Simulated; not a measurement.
Computed with frozen-core CCSD(T)/def2-TZVPP // PBE0-D4/def2-TZVP. The geometry is that of the parent before the electron was removed. Warnings of the run: other_roots.

Input:
```yaml
crystal:
  periodic: [false, false, false]
  atoms:
    - { symbol: Cl, position_ang: [1.726501, 0.934098, -0.019216] }
    - { symbol: Si, position_ang: [-0.00779, -0.14057, 0.006369] }
    - { symbol: Cl, position_ang: [-1.612852, 1.116688, -0.073681] }
    - { symbol: H, position_ang: [-0.069855, -0.898583, 1.270451] }
    - { symbol: H, position_ang: [-0.036004, -1.011633, -1.183923] }
basis:
  gaussian: { orbitals: def2-TZVPP }
correlation:
  method: ccsd_t
total_charge: 1
magnetization:
  spin_polarized: true
  initial_magnetization: 1
```

Output:

```
WARN dft: RAYON_NUM_THREADS=2 ignored (pool sized by the plan → 2); use --threads N
Functional definition: HF
895 factors; integrals over basis functions are off by at most 6.8e-4 eV
mean field evaluation 1: about -32891.2304 eV, gradient 1.7e1 eV
mean field evaluation 2: about -32891.2347 eV, gradient 1.7e1 eV
mean field evaluation 4: about -32893.2686 eV, gradient 2.1e0 eV
mean field evaluation 8: about -32893.3393 eV, gradient 2.4e-1 eV
mean field evaluation 16: about -32893.3446 eV, gradient 1.1e-2 eV
mean field evaluation 32: about -32893.8886 eV, gradient 2.2e-1 eV
mean field evaluation 64: about -32893.4756 eV, gradient 9.6e-1 eV
mean field evaluation 96: about -32892.7385 eV, gradient 2.5e-2 eV
mean field evaluation 128: about -32893.8114 eV, gradient 3.3e-2 eV
mean field evaluation 160: about -32893.8084 eV, gradient 9.5e-4 eV
mean field evaluation 192: about -32893.8084 eV, gradient 5.7e-3 eV
mean field evaluation 224: about -32893.4984 eV, gradient 1.4e-2 eV
mean field evaluation 256: about -32893.1478 eV, gradient 9.5e0 eV
mean field evaluation 288: about -32888.8737 eV, gradient 1.3e1 eV
mean field evaluation 320: about -32893.4554 eV, gradient 1.8e0 eV
mean field evaluation 352: about -32892.7308 eV, gradient 3.0e-1 eV
mean field evaluation 384: about -32890.7268 eV, gradient 2.5e0 eV
mean field evaluation 416: about -32892.8743 eV, gradient 1.0e-1 eV
mean field evaluation 448: about -32890.9522 eV, gradient 3.1e-2 eV
mean field evaluation 480: about -32890.5992 eV, gradient 2.0e-2 eV
mean field evaluation 512: about -32892.8745 eV, gradient 9.2e-3 eV
mean field evaluation 544: about -32889.4949 eV, gradient 1.4e1 eV
mean field evaluation 576: about -32893.3446 eV, gradient 5.4e-3 eV
mean field evaluation 608: about -32892.7384 eV, gradient 4.6e-3 eV
mean field evaluation 640: about -32891.4559 eV, gradient 2.5e0 eV
mean field evaluation 672: about -32893.3446 eV, gradient 8.9e-3 eV
mean field evaluation 704: about -32890.8324 eV, gradient 7.5e0 eV
mean field evaluation 736: about -32893.8084 eV, gradient 7.5e-3 eV
mean field evaluation 768: about -32893.7538 eV, gradient 2.5e0 eV
mean field evaluation 800: about -32893.3395 eV, gradient 7.9e-2 eV
mean field -32893.89108282 eV, -1208.8282010136 hartree, gradient 1.8e-6 eV, S^2 0.764304; 19 other end points of the search recorded, 0 dependent functions left out
determinant -32893.89108282 eV, -1208.8282010136 hartree, with singles and doubles -32908.07719182 eV, -1209.3495309034 hartree
determinant -32893.80836145 eV, -1208.8251610593 hartree, with singles and doubles -32907.92175168 eV, -1209.3438185837 hartree
determinant -32893.49777220 eV, -1208.8137471148 hartree, with singles and doubles -32907.98696123 eV, -1209.3462149904 hartree
determinant -32893.34463447 eV, -1208.8081194068 hartree, with singles and doubles -32908.05611990 eV, -1209.3487565249 hartree
determinant -32892.87455136 eV, -1208.7908441713 hartree, with singles and doubles -32907.44305370 eV, -1209.3262267573 hartree
determinant -32892.73835999 eV, -1208.7858392309 hartree, with singles and doubles -32907.37177050 eV, -1209.3236071483 hartree
determinant -32890.95220829 eV, -1208.7201993663 hartree, with singles and doubles -32905.51949243 eV, -1209.2555371846 hartree
determinant -32890.59925539 eV, -1208.7072285868 hartree, with singles and doubles -32905.43113853 eV, -1209.2522902387 hartree
determinant -32893.89108282 eV, -1208.8282010136 hartree, with singles and doubles -32907.96799068 eV, -1209.3455178357 hartree
determinant -32893.80836145 eV, -1208.8251610593 hartree, with singles and doubles -32907.81152540 eV, -1209.3397678427 hartree
determinant -32893.49777220 eV, -1208.8137471148 hartree, with singles and doubles -32907.87155083 eV, -1209.3419737365 hartree
determinant -32893.89108282 eV, -1208.8282010136 hartree, with singles and doubles -32908.05622753 eV, -1209.3487604799 hartree
determinant -32893.80836145 eV, -1208.8251610593 hartree, with singles and doubles -32907.85422562 eV, -1209.3413370468 hartree
determinant -32893.49777220 eV, -1208.8137471148 hartree, with singles and doubles -32907.87353867 eV, -1209.3420467882 hartree
determinant -32893.34463447 eV, -1208.8081194068 hartree, with singles and doubles -32908.05719275 eV, -1209.3487959513 hartree
15 core orbitals not correlated
reference -32893.34463447 eV, -1208.8081194068 hartree; 10, 9 occupied and 129, 130 virtual orbitals, 895 factors
second order -13.52634638 eV of doubles, -0.00000000 eV of singles
cycle   1  -14.10902622 eV  change    -1.6e0 eV  update   8.7e-2
cycle   2  -14.67075253 eV  change   -5.6e-1 eV  update   3.2e-2
cycle   3  -14.71607779 eV  change   -4.5e-2 eV  update   1.1e-2
cycle   4  -14.71199199 eV  change    4.1e-3 eV  update   4.6e-3
cycle   5  -14.71148529 eV  change    5.1e-4 eV  update   1.9e-3
cycle   6  -14.71206715 eV  change   -5.8e-4 eV  update   9.2e-4
cycle   7  -14.71263246 eV  change   -5.7e-4 eV  update   5.9e-4
cycle   8  -14.71262175 eV  change    1.1e-5 eV  update   3.2e-4
cycle   9  -14.71252067 eV  change    1.0e-4 eV  update   1.0e-4
cycle  10  -14.71256658 eV  change   -4.6e-5 eV  update   3.5e-5
cycle  11  -14.71256306 eV  change    3.5e-6 eV  update   1.1e-5
cycle  12  -14.71255537 eV  change    7.7e-6 eV  update   3.9e-6
perturbative correction -0.74151966 eV, -0.0272503449 hartree
WARN: these amplitudes may be one of several solutions (largest doubles amplitude 0.04, level shift 2.72 eV)
Total energy: -32908.79870949 eV, -1209.3760461889 hartree
```

Cost: roughly 13 core-minutes.
